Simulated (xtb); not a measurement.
sulfur hexafluoride (F6S), singlet, geometry from GFN2-xTB. Base run: GFN2-xTB run with xtb 6.7.1.

The xtb input:
```
$ xtb mol.xyz --gfn 2 --chrg 0 --uhf 0 --json

# file mol.xyz
7

F      0.60583172    -0.46165382    -1.39611638
S      0.00000000     0.00000000     0.00000000
F      1.29819968    -0.54124302     0.74231451
F     -0.69061044    -1.42240255     0.17066190
F     -1.29819968     0.54124302    -0.74231451
F      0.69061044     1.42240255    -0.17066190
F     -0.60583172     0.46165382     1.39611638
```

The base run was repeated with changes; each row names its change, and settings that it needs were set with it.

```json
[
 {"change": "base", "ΔE vs base (kcal/mol)": "0.000", "SCF cycles": "10"},
 {"change": "charge = 0; multiplicity = 3", "ΔE vs base (kcal/mol)": "169.7", "SCF cycles": "11"},
 {"change": "charge = 1; multiplicity = 4", "ΔE vs base (kcal/mol)": "618.8", "SCF cycles": "12"},
 {"change": "charge = -1; multiplicity = 2", "ΔE vs base (kcal/mol)": "-114.4", "SCF cycles": "10"},
 {"change": "charge = 2; multiplicity = 1", "ΔE vs base (kcal/mol)": "1063.6", "SCF cycles": "13"},
 {"change": "charge = 0; multiplicity = 5", "ΔE vs base (kcal/mol)": "595.5", "SCF cycles": "23"},
 {"change": "charge = 1; multiplicity = 2", "ΔE vs base (kcal/mol)": "449.1", "SCF cycles": "11"}
]
```

All states are at the same geometry, so the differences are vertical. In GFN-xTB differences between charges lack an empirical shift and aren't ionisation energies, and spin states lack spin polarisation.
